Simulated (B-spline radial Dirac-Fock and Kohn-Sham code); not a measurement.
## What relativity does to the binding energies of Md⁸⁹⁺

System: the Md⁸⁹⁺ ion in the configuration [Ne] 3s2.

Both columns are ΔSCF binding energies of the configuration average from a radial B-spline solver: non-relativistic Hartree-Fock with a point nucleus, and Dirac-Fock with a finite nucleus and the Coulomb interaction alone, averaged over the two j levels with weights 2j+1.

```tsv
shell	Hartree-Fock (eV)	Dirac-Fock (eV)	shift (eV)	shift (%)
1s	131779.5	156291.8	+24512.30	+18.60
2s	30436.7	37730.4	+7293.65	+23.96
2p	29878.9	32673.3	+2794.43	+9.35
3s	12945.9	15268.9	+2322.98	+17.94
```

Relativity binds 1s, 2s, 2p, 3s more strongly, among those listed most of all 2s in relative terms.

Values without a named source are computed, but for edge energies of neutral atoms, which are taken from tables.
